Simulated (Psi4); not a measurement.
## MP2, SCS-MP2 and SOS-MP2 from spin components

System: C5H6 (SMILES C#CCC=C), singlet, at a GFN2-xTB geometry. Level: MP2/cc-pVDZ run with Psi4 1.11. Sums are taken with unrounded values, so a last digit can differ.

Input for Psi4:
```
memory 2 GB

molecule {
0 1
C     2.13708071    0.41199551    0.99561250
C     1.28473866    0.20581225    0.18189963
C     0.22856165   -0.05940597   -0.77738870
C    -1.00493156   -0.55185694   -0.07744091
C    -2.18403757    0.03294560   -0.15856264
H     2.89327591    0.60152058    1.69715367
H     0.00992911    0.85361780   -1.33785592
H     0.58189043   -0.82377427   -1.47912033
H    -0.86656450   -1.43893353    0.52673530
H    -2.33966614    0.92118115   -0.74982896
H    -3.04733614   -0.35055457    0.35819707
}

set {
  basis cc-pvdz
  freeze_core true
}

energy('mp2')
print_variables()
```

It gave an SCF energy of -192.755537 Eh, a same-spin correlation energy of -0.159420 Eh and an opposite-spin one of -0.493234 Eh.

Problem. Work out the MP2, SCS-MP2 (6/5 and 1/3) and SOS-MP2 (1.3 and 0) correlation and total energies.

Solution. MP2: -0.493234 + (-0.159420) = -0.652654 Eh, total -193.408192 Eh, as the program printed. SCS-MP2: 1.2 × (-0.493234) + (-0.159420)/3 = -0.645021 Eh, total -193.400558 Eh. SOS-MP2: 1.3 × (-0.493234) = -0.641204 Eh, total -193.396742 Eh. Opposite spins carry 76 % of the MP2 correlation; same-spin pairs are already kept apart by exchange.
